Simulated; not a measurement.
The numbers below are computed, except where a source is named.
Br24+, configuration [Ne] 3s1 (the NIST ground configuration).

Level of theory: scalar-relativistic Kohn-Sham, BLYP, spin-polarised, spherical densities, point nucleus; open shells are filled with parallel spins first (a radial shooting solver on a logarithmic mesh with Libxc functionals).

Energy parts (hartree):
part                       energy
total                 -2230.99201
kinetic                2286.77732
electron-nucleus      -4822.11263
Hartree                 363.36738
exchange-correlation    -59.02408

Orbitals (lengths in bohr, moments of r in powers of bohr):
1s up: occ. 1; eigenvalue (hartree) -531.1432; <r> 0.04272
1s down: occ. 1; eigenvalue (hartree) -531.0898; <r> 0.04272
2s up: occ. 1; eigenvalue (hartree) -103.0950; <r> 0.1862
2s down: occ. 1; eigenvalue (hartree) -103.0304; <r> 0.1862
2p up: occ. 3; eigenvalue (hartree) -96.01092; <r> 0.1620
2p down: occ. 3; eigenvalue (hartree) -95.95238; <r> 0.1619
3s up: occ. 1; eigenvalue (hartree) -40.47462; <r> 0.4576
3s down: occ. 0; eigenvalue (hartree) -40.11396; <r> 0.4582
3p up: occ. 0; eigenvalue (hartree) -38.25082; <r> 0.4444
3p down: occ. 0; eigenvalue (hartree) -37.90804; <r> 0.4448
3d up: occ. 0; eigenvalue (hartree) -35.33313; <r> 0.3966
3d down: occ. 0; eigenvalue (hartree) -35.05649; <r> 0.3956
4s up: occ. 0; eigenvalue (hartree) -21.37698; <r> 0.8519
4f up: occ. 0; eigenvalue (hartree) -18.87668; <r> 0.7139

The highest occupied level is 3s up at -1101.4 eV. For comparison, the ionisation energy in NIST's Atomic Spectra Database is 1119.2 eV (semi-empirical). In exact Kohn-Sham theory the highest level is minus the ionisation energy, but local and semilocal functionals leave it too shallow, through self-interaction and a potential that decays too fast; potentials with the right tail come closer.

The run behind this needed 0.13 s of wall time on one thread (processor not recorded).
